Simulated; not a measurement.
The numbers below are computed, except where a source is named.
Species: No XVII. Configuration: [Hg] 5f6. Level of theory: non-relativistic Kohn-Sham, PBE, spin-polarised, spherical densities, point nucleus; open shells are filled with parallel spins first (spin-orbit coupling, left out, can overturn this in heavy ions); relativity is left out, which matters for an element this heavy (a radial shooting solver on a logarithmic mesh with Libxc functionals).

Unscreened Slater integrals over Kohn-Sham orbitals (cm^-1). They are taken over the spin-up orbitals. Empty in this configuration: 6p.

| integral | value |
|---|---|
| F0(6s,6s) | 166940 |
| F0(6s,5f) | 191780 |
| G3(6s,5f) | 31934 |
| F0(6s,5d) | 197210 |
| G2(6s,5d) | 22142 |
| F0(6s,5p) | 199480 |
| G1(6s,5p) | 17564 |
| F0(6s,6p) | 163080 |
| G1(6s,6p) | 113930 |
| F0(5f,5f) | 252280 |
| F2(5f,5f) | 131510 |
| F4(5f,5f) | 88809 |
| F6(5f,5f) | 66454 |
| F0(5f,5d) | 267300 |
| F2(5f,5d) | 138880 |
| F4(5f,5d) | 93950 |
| G1(5f,5d) | 172590 |
| G3(5f,5d) | 109780 |
| G5(5f,5d) | 79606 |
| F0(5f,5p) | 273960 |
| F2(5f,5p) | 141110 |
| G2(5f,5p) | 132060 |
| G4(5f,5p) | 91676 |
| F0(5f,6p) | 185360 |
| F2(5f,6p) | 76122 |
| G2(5f,6p) | 29357 |
| G4(5f,6p) | 25620 |
| F0(5d,5d) | 285970 |
| F2(5d,5d) | 152370 |
| F4(5d,5d) | 104870 |
| F0(5d,5p) | 294310 |
| F2(5d,5p) | 157340 |
| G1(5d,5p) | 199970 |
| G3(5d,5p) | 127530 |
| F0(5d,6p) | 190310 |
| F2(5d,6p) | 70006 |
| G1(5d,6p) | 18221 |
| G3(5d,6p) | 18989 |
| F0(5p,5p) | 303650 |
| F2(5p,5p) | 164270 |
| F0(5p,6p) | 192400 |
| F2(5p,6p) | 66908 |
| G0(5p,6p) | 12213 |
| G2(5p,6p) | 17145 |
| F0(6p,6p) | 159590 |
| F2(6p,6p) | 87990 |

Derived for the open shells (J is the average intra-shell exchange parameter used in DFT+U). 5f: F4/F2 = 0.675, F6/F2 = 0.505, J = (286 F2 + 195 F4 + 250 F6)/6435 = 11120 cm^-1.

Run time: the calculation behind this took 0.24 s on one thread (processor not recorded).
